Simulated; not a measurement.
```xyz
6

N    -0.999   -1.023   -2.273
C    -0.577   -0.619   -1.281
Sn    0.181    0.072    0.548
Cl   -1.062    1.919    1.106
Cl    2.335    0.753    0.139
H     0.123   -1.101    1.760
```

Charge 0, multiplicity 1. Sn takes the def2 core potential.

(1) List the B3LYP/def2-TZVPP orbital energies in eV (the Gaussian-basis code of the program). (An estimate is asked.)

## Answers

(1) The program gave: Occupied: -2763.13, -2763.13, -390.39, -278.19, -257.86, -257.86, -196.89, -196.89, -196.73, -196.73, -196.73, -196.73, -141.16, -96.04, -96.02, -95.95, -30.40, -30.36, -30.26, -30.17, -30.17, -25.31, -23.06, -22.58, -16.18, -12.84, -11.37, -11.28, -10.55, -10.15, -10.12, -9.68, -9.59, -9.45, -9.45. Lowest empty: -2.46, -1.81, -1.29, -0.04, 0.71, 1.62, 1.67, 1.99.

B3LYP here is the variant with VWN-RPA as its local correlation; programs differ in this.
